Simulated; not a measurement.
`OC[SiH](O)F` + H₂Te → `O[SiH](F)[TeH]` + CH₃OH  (ligand exchange at the Si–C bond)

Isolated molecules relaxed with PBE0-D4/def2-TZVP; ΔE leaves out vibrations. CCSD(T)/CBS is the MP2 limit (def2-TZVPP, def2-QZVPP) plus CCSD(T) − MP2 in def2-TZVPP, frozen cores. This one scheme is used for every species. DFT in def2-TZVPP. Elements past krypton have def2 core potentials. For Te outer-core shells are correlated without core-valence functions, which leaves a few kJ/mol of doubt a bond. One conformer a species, not always the lowest.

`OC[SiH](O)F`:

```xyz
10

O     0.752    0.302   -1.487
C     0.182    0.958   -0.348
Si   -0.329   -0.361    0.883
O    -1.298   -1.447    0.150
F     1.043   -1.061    1.332
H     1.598   -0.070   -1.223
H    -0.694    1.502   -0.712
H     0.864    1.708    0.072
H    -1.019    0.099    2.105
H    -1.098   -1.629   -0.772
```

H₂Te:

```xyz
3

Te   -0.445    0.231   -0.594
H     1.122    0.506   -0.134
H    -0.677   -0.737    0.729
```

`O[SiH](F)[TeH]`:

Z-matrix (Å, degrees):
```
Si
F 1 1.594
Te 1 2.490 2 106.9
O 1 1.628 2 112.0 3 119.9
H 1 1.473 2 107.4 3 -124.2
H 3 1.656 1 90.4 2 -28.0
H 4 0.959 1 118.2 2 -70.1
```

CH₃OH:

Z-matrix (Å, degrees):
```
C
O 1 1.409
H 1 1.097 2 112.4
H 1 1.090 2 107.0 3 -118.5
H 1 1.097 2 112.4 3 123.0
H 2 0.959 1 108.5 3 -61.6
```

| level | ΔE (kJ/mol) | difference from CCSD(T)/CBS |
| --- | --- | --- |
| r2SCAN0-D4 | -66.6 | 0.3 |
| ωB97M-V | -59.4 | 7.5 |
| PBE-QIDH | -68.5 | -1.6 |
| LC-ωPBE | -61.2 | 5.7 |
| RPA@PBE/def2-TZVPP | -54.7 | 12.2 |
| HF/def2-SVP | -59.7 | 7.2 |
| CCSD/def2-TZVPP | -58.8 | 8.1 |
| HF/def2-QZVPP | -65.0 | 1.9 |
| MP2/def2-QZVPP | -73.1 | -6.2 |
| MP2/CBS(def2) | -76.0 | -9.1 |
| CCSD(T)/CBS | -66.9 | 0 |

Largest T1 diagnostic among the species: 0.012.

At CCSD(T), def2-SVP lies +13.8 kJ/mol from the extrapolated value and def2-TZVPP +7.5 kJ/mol. Leaving LDA and LC-ωPBE aside and taking each functional with its dispersion term where it has one, the values, not all of them listed here, spread over 10.7 kJ/mol, from PBE-QIDH to CAM-B3LYP-D4. LDA lies +7.8 kJ/mol from PBE without D4.

CCSD(T)/CBS has its own doubt, a few kJ/mol and more with outer-core shells, so smaller differences from it don't rank the levels.

Wall times of runs on species here (3 to 10 atoms): CAM-B3LYP-D4/def2-TZVPP single point (4 runs), 0.35 to 3.8 s each on 2 to 4 threads; PBE0-D4/def2-TZVPP single point (4 runs), 0.25 to 3.2 s each on 2 to 4 threads; B3LYP-D4/def2-TZVPP single point (4 runs), 0.35 to 4.8 s each on 2 to 4 threads; wB97M-V/def2-TZVPP single point (4 runs), 0.95 to 13 s each on 2 to 4 threads; CCSD(T)/def2-QZVPP single point (2 runs), 3 to 87 s each on 2 threads; CCSD(T)/def2-TZVPP single point (4 runs), 0.75 s to 2.6 min each on 2 to 4 threads. They ran on Arm Neoverse V1 or Arm Neoverse V2 (where recorded). Some hosts were shared, so the times are rough. The program was a development build.
